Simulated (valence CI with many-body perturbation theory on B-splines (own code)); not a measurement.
## Which ion has this spectrum?

A relativistic CI+MBPT calculation for an atom or ion with 33 electrons gives these levels (eV):

```tsv
J	Parity	E	g
3/2	odd	0.0	1.33
3/2	even	286.6	0.78
5/2	even	448.7	1.19
5/2	odd	754.6	0.85
3/2	odd	796.6	1.46
5/2	odd	805.7	1.18
7/2	odd	806.9	1.13
1/2	odd	817.2	0.65
5/2	even	1001.0	1.45
1/2	even	1027.5	2.00
3/2	even	1029.0	1.18
5/2	even	1080.8	0.96
3/2	even	1082.7	0.89
1/2	even	1082.7	0.19
```

The energies are calculated, and their last digits are not significant.

(1) Which is it?
A. Mt76+
B. Hs75+
C. Cn79+
D. Bh74+

Answers

(1) A. Mt76+, ground level (4s^2 4p1/2^2 4p3/2) J=3/2.

Time and hardware: the calculation behind this took 6.3 min of wall time on one thread of Intel Xeon Platinum 8375C (Ice Lake). The host was shared with other jobs.
